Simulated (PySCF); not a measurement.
**Dy(Cp)2H at several levels of theory**

Computed with PySCF 2.14.0 (density fitting, no spin-orbit coupling) at the geometry relaxed with TPSS:

```xyz
22
Dy(Cp)2H (singlet in the valence; each metal's 4f electrons, 9 of them, lie in its core potential, out of spins and levels)
Dy    0.0000    0.0000   -0.2547
C     2.6443   -0.2928   -0.5503
C     2.4645    1.0205   -0.0314
C     1.9769    0.9102    1.3053
C     1.8566   -0.4764    1.6151
C     2.2642   -1.2184    0.4675
H     3.0150   -0.5430   -1.5461
H     2.6833    1.9509   -0.5633
H     1.7743    1.7396    1.9885
H     1.5392   -0.8946    2.5737
H     2.3176   -2.3089    0.3946
C    -2.6443    0.2928   -0.5503
C    -2.4645   -1.0205   -0.0314
C    -1.9769   -0.9102    1.3053
C    -1.8566    0.4764    1.6151
C    -2.2642    1.2184    0.4675
H    -3.0150    0.5430   -1.5461
H    -2.6833   -1.9509   -0.5633
H    -1.7743   -1.7396    1.9885
H    -1.5392    0.8946    2.5737
H    -2.3176    2.3089    0.3946
H     0.0000    0.0000   -2.2862
```

| level | basis | state | HOMO (eV) | gap (eV) | charge on Dy1 (e) | population of f-type functions on Dy1 (polarisation alone where 4f lies in the core) | dipole about the centre of mass (D) | largest force component (eV/Å) |
| --- | --- | --- | --- | --- | --- | --- | --- | --- |
| TPSS | Dy lcecp-1-SVP with ECP55, C def2-SVP, H def2-SVP | singlet | -5.24 | 3.24 | 0.67 | 0.03 | 2.36 | 0.01 |

In the lcecp rows the 4f levels are missing from HOMO and gap, and the state counts the valence alone.

Charges are Mulliken's, which hang on the basis. The relaxation used the grid (50, 194), these runs (75, 302) or, all-electron (x2c bases, spin-free X2C Hamiltonian), (99, 590).

Problem. Order these levels, in the first row's basis, by the HOMO–LUMO gap they give here, smallest first.
A. r2SCAN
B. BLYP
C. revPBE
D. PBE0

Solution. B (2.76 eV), C (2.94 eV), A (3.29 eV), D (4.81 eV).

Problem. And their other results?

Solution. 
```csv
level,state,HOMO (eV),gap (eV),charge on Dy1 (e),population of f-type functions on Dy1 (polarisation alone where 4f lies in the core),dipole about the centre of mass (D),largest force component (eV/Å)
r2SCAN,singlet,-5.37,3.29,0.72,0.03,2.24,0.18
revPBE,singlet,-5.04,2.94,0.58,0.04,2.27,0.19
PBE0,singlet,-6.26,4.81,0.74,0.04,2.30,0.38
BLYP,singlet,-4.95,2.76,0.38,0.03,2.32,0.23
```

In the first row's basis the gap widens with exact exchange: 2.8 to 3.3 eV for BLYP, revPBE, TPSS, r2SCAN (none); 4.8 eV for PBE0 (a fixed share).

No frequency check is given that shows the relaxed geometry to be a minimum. An lcecp potential fixes the number of 4f electrons, so in runs with it no electron can move into or out of that shell.

Time and hardware: 5 timed runs behind this (inputs of 22 atoms) took 22 to 36 s of wall time each (median 24 s), on 4 threads of Arm Neoverse V2. The hosts were shared with other jobs, which can slow a run.
